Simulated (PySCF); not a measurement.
Vertical excitations of a molecule C₂H₄BFO₂ from TDA-PBE/def2-SVPD (PySCF 2.14.0), as energy in eV (oscillator strength): 5.31 (0.007), 6.19 (0.002), 6.42 (0.024), 6.99 (0.009), 7.05 (0.008), 7.19 (0.023), 7.22 (0.026), 7.25 (0.023), 7.84 (0.011), 7.95 (0.012). Lowest triplet (TDA): 4.89 eV. Geometry: PBE0-D3(BJ)/def2-SVP. One conformer was computed; it need not be the lowest.

Problem. Which molecule gave these data?
A) O[C@@H]1COB1F
B) CC1OB(F)O1
C) O=CB(F)CO
D) O=CB(O)CF

Solution. A, O[C@@H]1COB1F
